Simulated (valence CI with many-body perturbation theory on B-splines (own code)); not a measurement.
## Fl82+ in brief

Computed by valence CI with perturbative core correlation (CI+MBPT): four valence electrons over a frozen Dirac-Fock core [Ar] 3d10, a basis of 9 s, 9 p, 8 d, 6 f, 3 g, 1 h functions for each j, with the one-electron correlation potential Σ1 (screened to all orders), the two-electron term Σ2, the three-electron term Σ3, Breit, model QED; selected single and double excitations, second order for the rest, scaled by the run's own slope (own B-spline code, finite nucleus).

The last digits are not significant, and no measured levels were compared; by estimate large intervals hold to a few tenths of a per cent, small ones and those within an open d or f shell to about a per cent. The start configuration was taken from a lighter ion of the sequence.

Levels are named by their leading jj configuration (3d3/2^4 stands for four electrons in 3d with j = 3/2), which in mixed levels can hold well under half, so a name can repeat and another be missing.

Rates and lifetimes use the calculated energies. Strong lines usually hold to 10 to 20 %, long lifetimes can be off by a factor of two.

Question: What is the ground level?

Answer: (4s^2 4p1/2^2) J=0, composition 67 % 4s2.4p2 3P + 33 % 4s2.4p2 1S.

Question: What is the ionisation energy?

Answer: 8081.8 eV.

Question: Where does the other parity begin?

Answer: At (4s 4p1/2^2 4p3/2) J=2, 93.43 Ry.

Question: What are the static dipole polarisabilities of the lowest levels?

Answer: (4s^2 4p1/2^2) J=0 0.00169 bohr³, of which the core gives 0.000250.

Question: How well does LS coupling describe the low levels?

Answer: Among the lowest 20 levels the leading LS term, summed over configurations, holds 52 % on average. For single configurations the figures are 51 % in LS and 99 % in jj coupling. Terms mix most in the J = 2 level at 131.65 Ry, where the leading one holds 26 %.

Question: Name the longest-lived excited levels whose lifetime is computed, and their main decay.

Answer: (4s^2 4p1/2 4p3/2) J=2 at 78.11 Ry lives 519 ps, mostly by E2 to (4s^2 4p1/2^2) J=0; (4s^2 4p1/2 4p3/2) J=1 at 77.60 Ry lives 165 ps, mostly by M1 to (4s^2 4p1/2^2) J=0.

Timing: the calculation behind this took 44 s of wall time on one thread of Arm Neoverse V1. The host was shared with other jobs, which can slow a run.
